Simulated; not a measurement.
A set of 12 reactions (ligand exchange), with CCSD(T)/CBS values in kJ/mol:

```
                                                                        reaction      ΔE
                `[AlH2][NH][SiH3]` + `NC(N)=O` → `NC(=O)N[SiH3]` + `[NH2][AlH2]`    -1.7
                             `C[SiH2][GeH3]` + `NCS` → `NC[S][GeH3]` + `C[SiH3]`   -38.3
                                       `CS[SiH2][SeH]` + HI → `CS[SiH2]I` + H₂Se   -27.1
                                     `CB(C)C[SiH3]` + NH₃ → `CB(N)C[SiH3]` + CH₄  -126.2
                   `[SiH3]OCS[SiH3]` + `N=C(F)F` → `FC(F)=N[SiH3]` + `[SiH3]OCS`     7.2
`[SiH3][SiH2][N]1[CH2][AlH]1` + `O=CO` → `O=CO[SiH2][SiH3]` + `[CH2]1[NH][AlH]1`    -9.1
                                   `COB(O)O[SiH3]` + NH₃ → `COB(N)O[SiH3]` + H₂O    19.1
                            `CO[Si](F)(Cl)Cl` + CH₃NH₂ → `CN[Si](F)(Cl)OC` + HCl    21.4
                        `CO[SiH](C)[SiH3]` + `C=N` → `C=N[SiH](C)[SiH3]` + CH₃OH    53.8
                                              `[CH3][Na]` + HI → `[Na][I]` + CH₄  -316.9
                        `[OH][Al]([F])[Cl]` + CH₃OH → `C[O][Al]([OH])[Cl]` + H–F    46.1
           `C=CSC[SiH3]` + `O[CH2][AlH][Cl]` → `[SiH3]O[CH2][AlH][Cl]` + `C=CSC`  -102.4
```

Computed with an electronic-structure code on PBE0-D4/def2-TZVP structures; ΔE is electronic, products minus reactants. CCSD(T)/CBS adds triple-zeta CCSD(T) − MP2 to the extrapolated MP2 energy (def2 sets, frozen cores). This one scheme is used for every species. DFT in def2-TZVPP. B3LYP here is the variant with VWN-RPA as its local correlation; programs differ in this. def2 core potentials past Kr. For Ge, I, Na, Se outer-core shells are correlated without core-valence functions, which leaves a few kJ/mol of doubt a bond. Scalar relativity is left out up to krypton. One conformer a species, not always the lowest.

Give the mean, mean absolute and largest difference (level minus CCSD(T)/CBS, kJ/mol) for: r2SCAN-D4, ωB97X-V, ωB97M-V, B2PLYP, PBE0, B3LYP, HF/def2-TZVPP, MP2/def2-TZVPP, CCSD/def2-TZVPP, CCSD(T)/def2-TZVPP, MP2/def2-QZVPP, SCS-MP2/def2-QZVPP, HF/CBS(def2), MP2/CBS(def2). (Estimate.)

The program gave:
| level | mean | mean absolute | largest |
| --- | --- | --- | --- |
| r2SCAN-D4 | 0.1 | 2.5 | -5.9 |
| ωB97X-V | -0.3 | 1.8 | -6.1 |
| ωB97M-V | 0.2 | 1.5 | -3.0 |
| B2PLYP | -0.1 | 2.9 | -7.5 |
| PBE0 | 2.0 | 3.2 | 6.5 |
| B3LYP | 1.1 | 4.1 | -10.2 |
| HF/def2-TZVPP | -5.2 | 10.1 | -48.5 |
| MP2/def2-TZVPP | -1.3 | 2.6 | -8.7 |
| CCSD/def2-TZVPP | 0.1 | 2.3 | 4.1 |
| CCSD(T)/def2-TZVPP | 0.7 | 2.5 | 6.0 |
| MP2/def2-QZVPP | -1.7 | 2.6 | -7.4 |
| SCS-MP2/def2-QZVPP | -1.7 | 2.8 | -7.6 |
| HF/CBS(def2) | -5.2 | 10.4 | -47.3 |
| MP2/CBS(def2) | -2.0 | 3.0 | -8.2 |

The largest T1 diagnostic in the set is 0.016, for `O=CO` (customary mark 0.02).

CCSD(T)/CBS is a level of theory with its own doubt, and the functionals carry their triple-zeta basis error, so these figures describe this set and don't rank the functionals.

Wall times of runs on species here (2 to 16 atoms): PBE0-D4/def2-TZVPP single point (44 runs), 0.15 to 7 s each on 2 to 4 threads, plus one NVIDIA H100 GPU for 4 of the runs; B97M-V/def2-TZVPP single point (34 runs), 0.45 to 13 s each on 2 to 4 threads; wB97X-V/def2-TZVPP single point (44 runs), 0.4 to 18 s each on 2 to 4 threads, plus one NVIDIA H100 GPU for 4 of the runs; wB97M-V/def2-TZVPP single point (44 runs), 0.55 to 26 s each on 2 to 4 threads, plus one NVIDIA H100 GPU for 4 of the runs; PBE0-D4/def2-TZVP relaxation (44 runs), 0.65 s to 2.2 min each on 2 to 4 threads, plus one NVIDIA H100 GPU for 4 of the runs; PBE0-D4/def2-TZVP vibrational analysis (34 runs), 0.8 s to 4.9 min each on 2 to 4 threads. They ran on various AMD EPYC, Arm Neoverse and Intel Xeon processors (where recorded). Some hosts and some GPUs were shared with other jobs. The program was a development build.
